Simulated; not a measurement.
Reactions of `BSC`.

Calculated with an electronic-structure code (gas phase, PBE0-D4/def2-TZVP geometries, no zero-point term in ΔE). CCSD(T)/CBS is the MP2 limit (def2-TZVPP, def2-QZVPP) plus CCSD(T) − MP2 in def2-TZVPP, frozen cores. This one scheme is used for every species. Functionals use def2-TZVPP. Triplets are unrestricted, without spin–orbit coupling. def2 core potentials past Kr. For Sb, Se outer-core shells are correlated without core-valence functions, which leaves a few kJ/mol of doubt a bond. Scalar relativity is left out up to krypton. Each species was taken in one conformer, which may not be the lowest. Close contacts that the SMILES don't draw, and that count in the energies: H···B 1.38 Å in `B[SiH2][SbH][CH3]`.

```tsv
reaction	CCSD(T)/CBS(def2) (kJ/mol)
`BSC` + `C=C[SiH2]N` → `BN[SiH2]C=C` + CH₃SH	?
`BSC` + `[CH3][SbH][SiH3]` → `B[SiH2][SbH][CH3]` + CH₃SH	82
`BSC` + `N#CO` → `BOC#N` + CH₃SH	-18
`BSC` + `C[SiH2]N` → `BN[SiH2]C` + CH₃SH	-35
`BSC` + dimethylamine → `BN(C)C` + CH₃SH	-56
`BSC` + `NC[SeH]` → `C[Se]CN` + `BS`	-18
`BSC` + `C[SiH](C)O[SiH3]` → `CSBO[SiH3]` + `C[SiH2]C`	6
`BSC` → `[CH2]` (triplet) + `BS`	?
```

Q: Fill in the missing values. (An estimate is asked.)

A: The calculation gave: `BSC` + `C=C[SiH2]N` → `BN[SiH2]C=C` + CH₃SH: -34.9 kJ/mol; `BSC` → `[CH2]` (triplet) + `BS`: +430.5 kJ/mol.

Largest T1 diagnostic: 0.016, for `BOC#N`.

Wall-clock times of runs on species here (3 to 15 atoms): PBE0-D4/def2-TZVPP single point (19 runs), 0.35 to 7 s each on 2 to 4 threads, plus one NVIDIA H100 GPU for one of the runs; PBE0-D4/def2-TZVP vibrational analysis (17 runs), 1.9 s to 5.3 min each on 2 to 4 threads. They ran on various AMD EPYC, Arm Neoverse and Intel Xeon processors (where recorded). Some hosts and some GPUs were shared with other jobs. The program was a development build.
